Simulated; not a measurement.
Reactions of C$_{3}$H$_{3}$Cl$_{2}$GaO$_{2}$, SMILES `[Cl][Ga-]1([Cl])[O]C=CC=[O+]1`.

Program: an electronic-structure code. Geometries: PBE0-D4/def2-TZVP. ΔE: electronic, gas phase. CCSD(T)/CBS adds triple-zeta CCSD(T) − MP2 to the extrapolated MP2 energy (def2 sets, frozen cores). This one scheme is used for every species. Double bonds are as drawn, so ΔE can hold a change between cis and trans. For Ga outer-core shells are correlated without core-valence functions, which leaves a few kJ/mol of doubt a bond. Scalar relativity is left out up to krypton. One conformer a species, not always the lowest.

Order these by ΔE at CCSD(T)/CBS, lowest first. (Best estimate.)
A. `[Cl][Ga-]1([Cl])[O]C=CC=[O+]1` + `C#C` → `C#[C][Ga]([Cl])[Cl]` + `O=C/C=C\O`
B. `[Cl][Ga-]1([Cl])[O]C=CC=[O+]1` + `F[SiH2][SiH](Cl)Cl` → `[F][Ga-]1([Cl])[O]C=CC=[O+]1` + `Cl[SiH2][SiH](Cl)Cl`
C. `[Cl][Ga-]1([Cl])[O]C=CC=[O+]1` + `CC(C)N` → `CC(C)[NH][Ga]([Cl])[Cl]` + `O=C/C=C\O`

B (+58.5 kJ/mol), C (+110.9 kJ/mol), A (+127.5 kJ/mol).

Largest T1 diagnostic: 0.018, for `O=C/C=C\O`.

Wall-clock times of runs on species here: PBE0-D4/def2-TZVP vibrational analysis (9 runs), 6 s to 4.8 min each. They ran on 2 to 4 threads of various AMD EPYC, Arm Neoverse and Intel Xeon processors (where recorded), plus one NVIDIA H100 GPU for 3 of the runs. Some shared hosts and GPUs; development build.
